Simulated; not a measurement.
```yaml
crystal:
  periodic: [false, false, false]
  atoms:
    - {symbol: Li, position_ang: [-0.312295, -0.046680, 1.495321]}
    - {symbol: C, position_ang: [-0.994606, 1.849398, 1.063702]}
    - {symbol: Li, position_ang: [-0.342429, 1.237244, -0.802783]}
    - {symbol: C, position_ang: [0.444162, 0.069945, -2.301296]}
    - {symbol: Li, position_ang: [0.646543, -1.195985, -0.672921]}
    - {symbol: C, position_ang: [0.544658, -1.920450, 1.240008]}
    - {symbol: H, position_ang: [-0.607382, 2.046961, 2.097485]}
    - {symbol: H, position_ang: [-0.823053, 2.843864, 0.575939]}
    - {symbol: H, position_ang: [-2.105174, 1.811216, 1.193026]}
    - {symbol: H, position_ang: [-0.403579, 0.491533, -2.902334]}
    - {symbol: H, position_ang: [0.610918, -0.911389, -2.816007]}
    - {symbol: H, position_ang: [1.331483, 0.674964, -2.615470]}
    - {symbol: H, position_ang: [-0.044941, -2.833306, 0.969823]}
    - {symbol: H, position_ang: [1.614550, -2.233126, 1.120945]}
    - {symbol: H, position_ang: [0.441155, -1.884199, 2.354570]}
basis:
  gaussian: {orbitals: def2-TZVP}
hamiltonian: {xc: {name: PBE0}}
scf: {max_iter: 3}
output: {forces: true}
```

```sh
$ dft run in.yaml --threads 4 --pin off --events-out ev --progress --plain --max-ram 3916MiB
```

Output, abridged:

```
Error: invalid value for `basis.gaussian`: such a run doesn't read scf.max_iter; remove what it names
```

In this input the input holds a key that doesn't belong there. The program refused the input.

Timing: the run behind this (15 atoms in its input) lasted 0.05 s of wall time on 4 threads of Arm Neoverse V1. The host was shared with other jobs. The program was a development build.
